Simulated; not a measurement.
C2H6O3Si can be A, `C=C[Si](O)(O)O`, or B, `O=CO[SiH2]CO`.

Gas-phase electronic energies from the program, PBE0-D4/def2-TZVP geometries. CBS: MP2 limit from def2 TZ/QZ plus the TZ coupled-cluster correction, frozen cores. DFT in def2-TZVPP. B3LYP here is the variant with VWN-RPA as its local correlation; programs differ in this. Each species was taken in one conformer, which may not be the lowest.

**Question.** Which isomer does CCSD(T)/CBS put lower? Give the gap. (An estimate is asked.)

**Answer.** The program gave: A, by 339.6 kJ/mol.

**Question.** Give E(B) − E(A) in kJ/mol with PBE-D4, B2PLYP, r2SCAN-D4, HF/def2-TZVPP, B3LYP, PBE0-D4, CCSD(T)/def2-TZVPP. (An estimate is asked.)

**Answer.** The calculation gave: PBE-D4 290.6, B2PLYP 321.4, r2SCAN-D4 317.6, HF/def2-TZVPP 324.1, B3LYP 310.5, PBE0-D4 307.6, CCSD(T)/def2-TZVPP 328.5. None reverses the order clearly.

Largest T1 diagnostic: 0.014.

The D4 term adds +3.8 kJ/mol with B3LYP and +2.0 kJ/mol with PBE0; it sums over pairs of atoms, weighted by their polarisabilities, and B3LYP, whose exchange is more repulsive, gets the larger term. In def2-TZVPP, CCSD(T) changes the Hartree–Fock value by +4.4 kJ/mol (the triples alone add −3.5 kJ/mol) and MP2 changes it by +16.2 kJ/mol.

Wall times of runs on species here (12 atoms): PBE-D4/def2-TZVPP single point (2 runs), 2.8 to 3.1 s each; r2SCAN-D4/def2-TZVPP single point (2 runs), 5 to 6 s each; PBE0-D4/def2-TZVP relaxation (2 runs), 38 to 64 s each; CCSD(T)/def2-TZVPP single point (2 runs), 5.6 to 6.3 min each. They ran on 4 threads of Arm Neoverse V1 or Arm Neoverse V2. The hosts were shared, and the program was a development build.
